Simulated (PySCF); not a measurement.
Here is a job for PySCF.
```python
from pyscf import gto, scf, dft

mol = gto.M(
    atom='''
O     0.134649    0.561650   -0.320450
O    -0.156536   -0.648209    0.358802
H     1.083638    0.770808   -0.079737
H    -0.424834   -1.316946   -0.308668
H    -0.483706    1.238606    0.081590
''',
    basis='sto-3g',
    charge=1,
    spin=0,
    verbose=4,
    max_memory=1800,
)

mf = dft.RKS(mol)
mf.xc = 'pbe'
mf = mf.density_fit(auxbasis='def2-universal-jkfit')
mf.kernel()
```

### Question
Predict the total energy from DF-PBE/STO-3G in PySCF.

### Answer
-149.6327 Eh

### Question
Estimate the HOMO-LUMO gap that DF-PBE/STO-3G returns for this input.

### Answer
5.03 eV

### Question
Give the HOMO energy at the level DF-PBE/STO-3G.

### Answer
-12.05 eV
